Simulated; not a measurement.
All-electron atom: Bh XXXI in [Kr] 4d10 4f14 5s2 5p(1/2: 2, 3/2: 3) 5d10 (not the ground configuration). Calculated with a radial shooting solver on a logarithmic mesh with Libxc functionals: Dirac Kohn-Sham, relativistic LDA (MacDonald-Vosko exchange, VWN5 correlation), spin-unpolarised, spherical densities, finite nucleus; Fermi nuclear charge, rms radius 5.97 fm (estimated from 0.836 A^(1/3) + 0.57 fm).

Normalised radial functions P(r) = r R(r) (large component), r in bohr:

```
   r/bohr * 5p1/2, o 5p3/2, + 5d3/2 (the largest magnitude, 1.67, reaches the edge; | marks zero, & curves that meet)
 0.001745                             & *
 0.002272                             & *
 0.002958                             +o *
 0.003852                             +o  *
 0.005016                             + o *
 0.006531                             + o  *
 0.008437                             +  o   *
  0.01099                             |+   o  *
  0.01431                             |+    o  *
  0.01863                             | +     o*
  0.02426                             |  +    *o
  0.03158                             |    &  o
  0.04113                            *|    o  +
  0.05312                      *     o|         +
  0.06917                 *    o      |          +
  0.09007                 o*          |        +
   0.1173                     o     * | +
   0.1527                     +       |  o       *
   0.1989              +              |             o  *
    0.259                 +           |      *      o
   0.3345                 *          o| +
   0.4356  *      o                   |                  +
   0.5672  o *                        |                         +
   0.7385           o    *            |                  +
   0.9616                      o  *   |       +
    1.252                            &| +
     1.63                             &
```

5p1/2: eigenvalue -1299.1 eV, 3 radial nodes at r = 0.0398, 0.121, 0.286 bohr, <r> = 0.490 bohr, 90 % of the charge inside 0.691 bohr. 5p3/2: eigenvalue -1127.1 eV, 3 radial nodes at r = 0.0518, 0.145, 0.332 bohr, <r> = 0.557 bohr, 90 % of the charge inside 0.781 bohr. 5d3/2: eigenvalue -982.32 eV, 2 radial nodes at r = 0.124, 0.325 bohr, <r> = 0.576 bohr, 90 % of the charge inside 0.818 bohr.

The calculation behind this took 0.17 s of wall time on one thread (processor not recorded).
